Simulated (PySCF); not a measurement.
B(py)F3, C5H5BF3N.
Structure used (PBE0-D3(BJ)/def2-SVP), in Å, numbered top down from 1:
```xyz
15
C5H5BF3N angstrom
B     -0.1182    0.1342   -2.2829
N      0.0008    0.0113   -0.6314
C      1.0662    0.4876    0.0168
C      1.1418    0.4451    1.4027
C      0.0809   -0.1080    2.1155
C     -1.0192   -0.6078    1.4200
C     -1.0213   -0.5339    0.0354
H      1.8512    0.8989   -0.6202
H      2.0235    0.8398    1.9096
H      0.1111   -0.1519    3.2068
H     -1.8674   -1.0540    1.9409
H     -1.8374   -0.9137   -0.5823
F      1.1437    0.4629   -2.7047
F     -1.0466    1.1174   -2.4956
F     -0.5418   -1.1039   -2.6867
```

Computed at PBE0/pcSseg-1 (PySCF, non-relativistic), with Q(11B) = 0.04059 b, Q(14N) = 0.02044 b: B1, 11B (I = 3/2): χzz = 0.890 MHz, η = 0.109; N2, 14N (I = 1): χzz = -2.594 MHz, η = 0.042.

(1) Where would the pure quadrupole (NQR) lines of 11B at B1 fall for the rigid, isolated species?

(2) Find the zero-field quadrupole resonance frequencies of 14N at N2.

Answers

(1) From ν = (|χ|/2)√(1 + η²/3): ν = 0.446 MHz (boron bonded to 3 F and N).

(2) From ν± = (3/4)|χ|(1 ± η/3) and ν0 = |χ|η/2: ν+ 1.973 MHz, ν− 1.918 MHz, ν0 0.055 MHz (nitrogen bonded to B and 2 C).

In a crystal, neighbours and librations shift these lines. The small basis limits the accuracy of the gradients.

One conformer stands for the species.

The PBE0/pcSseg-1 NMR shielding run behind this (15 atoms in its input) needed 34 s (wall time) on one thread of Arm Neoverse V2, with a peak memory of 1 GiB. The host was shared, so the time is rough.
